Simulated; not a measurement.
`[GeH3][CH]1BOB1` + `[NH2][GeH3]` → `[GeH3][NH][GeH3]` + `B1CBO1` at 700 K and 1 bar (ligand exchange at a Ge–C bond).

Computed with an electronic-structure code on PBE0-D4/def2-TZVP structures; ΔE is electronic, products minus reactants. CBS: MP2 limit from def2 TZ/QZ plus the TZ coupled-cluster correction, frozen cores. For Ge outer-core shells are correlated without core-valence functions, which leaves a few kJ/mol of doubt a bond. Scalar relativity is left out up to krypton.

| species | CCSD(T)/CBS energy (Eh) | H − E (kJ/mol) | S (J/(mol·K)) |
| --- | --- | --- | --- |
| `[GeH3][CH]1BOB1` | -2242.59154 | 263.9 | 460.9 |
| `[NH2][GeH3]` | -2133.81884 | 177.8 | 349.1 |
| `[GeH3][NH][GeH3]` | -4211.13400 | 239.6 | 466.3 |
| `B1CBO1` | -165.27505 | 199.2 | 350.2 |

H − E and S are ideal-gas, rigid-rotor, harmonic terms from PBE0-D4/def2-TZVP. 1 Eh = 2625.50 kJ/mol, R = 8.31446 J/(mol·K).

By hand: ΔE, ΔH, ΔS and ΔG.

ΔE = (-4211.13400) + (-165.27505) − (-2242.59154) − (-2133.81884) = 0.00133 Eh = 3.5 kJ/mol. Δ(H − E) = 239.6 + 199.2 − 263.9 − 177.8 = -2.9, so ΔH = 0.6 kJ/mol. ΔS = 466.3 + 350.2 − 460.9 − 349.1 = 6.5 J/(mol·K). ΔG = 0.6 − 700 × (6.5)/1000 = -3.9 kJ/mol.

By hand: the equilibrium constant, and the temperature at which ΔG would vanish if ΔH and ΔS stayed fixed.

log₁₀ K = −ΔG/(RT ln 10) = 0.3. ΔG = 0 at ΔH/ΔS = 92 K, though so small a ΔH makes that figure unsure.

TΔS isn't small against ΔH here. The sign of ΔG lies within the doubt. A doubt of 5 kJ/mol in ΔE shifts log₁₀ K by 0.4 here. These are equilibria of isolated gas molecules and say nothing of rates. Largest T1 diagnostic: 0.014 (customary marks: 0.02 for closed shells, 0.045 for open ones).

Wall-clock times of runs on species here (7 to 11 atoms): PBE0-D4/def2-TZVP relaxation (4 runs), 9 to 21 s each; PBE0-D4/def2-TZVP vibrational analysis (4 runs), 38 to 98 s each. They ran on 2 to 4 threads of Arm Neoverse V1 or Intel Xeon 6975P-C (where recorded). Some hosts were shared, so the times are rough. The program was a development build.
